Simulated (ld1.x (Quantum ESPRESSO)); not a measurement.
**Configuration tests for Dy (Z = 66) (TM semilocal)**

| Property | Result |
| --- | --- |
| Element | Dy |
| Generator | ld1.x (Quantum ESPRESSO) 7.5 |
| Type | norm-conserving Troullier–Martins (semilocal form) |
| Functional | PBE |
| Relativity | scalar-relativistic |
| Frozen core | [Kr] 4d10 |
| Valence charge | 20 |
| Reference configuration | 4f10 5s2 5p6 5d0 6s2 6p0 |
| Partial waves | 5s (bound): rc 1.60 bohr; 5d (bound, empty): rc 3.70 bohr; 4f (bound): rc 1.15 bohr; 5p (bound): rc 2.00 bohr |
| Local potential | the p channel |
| Core correction | Bessel-smoothed model core, default radius (core density twice the valence density) |

Occupied shells without a wave of their own: 6s. They enter only through the test configuration that unscreens the potential, and ld1.x also counts them in the model core charge.

Energies are relative to the spin-unpolarised reference configuration 4f10 5s2 5p6 5d0 6s2 6p0; without spin polarisation the order of configurations can differ from experiment.

ld1.x takes every shell without a wave as core, so the model core holds the 6s electrons as well and exchange and correlation see them twice. This cancels in the reference configuration, but the file is broken for other ones, and its errors say nothing about a proper core correction.

| valence configuration | charge | ΔE all-electron (eV) | error AE − PS (meV) |
| --- | --- | --- | --- |
| 4f10 5s2 5p6 5d0 6s1 6p0 | +1 | 6.236 | -301 |
| 4f10 5s2 5p6 5d0 6s0 6p0 | +2 | 17.903 | -1000 |
| 4f9 5s2 5p6 5d0 6s0 6p0 | +3 | 43.562 | -1397 |
| 4f10 5s2 5p6 5d0.5 6s1.5 6p0 | 0 | 1.304 | -60 |
| 4f10 5s1 5p6 5d0 6s2 6p0 | +1 | 54.753 | -37 |
| 4f9 5s2 5p6 5d0 6s2 6p0 | +1 | 10.219 | +54 |
| 4f9 5s2 5p6 5d1 6s2 6p0 | 0 | 4.376 | -113 |

These tests converged, but a pseudo level misses the all-electron one widely, so the file describes the atom poorly there or has found another state: 4f10 5s2 5p6 5d0 6s1 6p0: empty 6p by 3.8 eV; 4f10 5s2 5p6 5d0 6s0 6p0: empty 6p by 7.1 eV; 4f9 5s2 5p6 5d0 6s0 6p0: empty 6p by 11.5 eV.

A Bessel basis up to 400 Ry misses an occupied level by 0.05 Ry, so cutoffs and ghosts were not judged.

The run behind this took 2.9 s of wall time on one thread (processor not recorded).
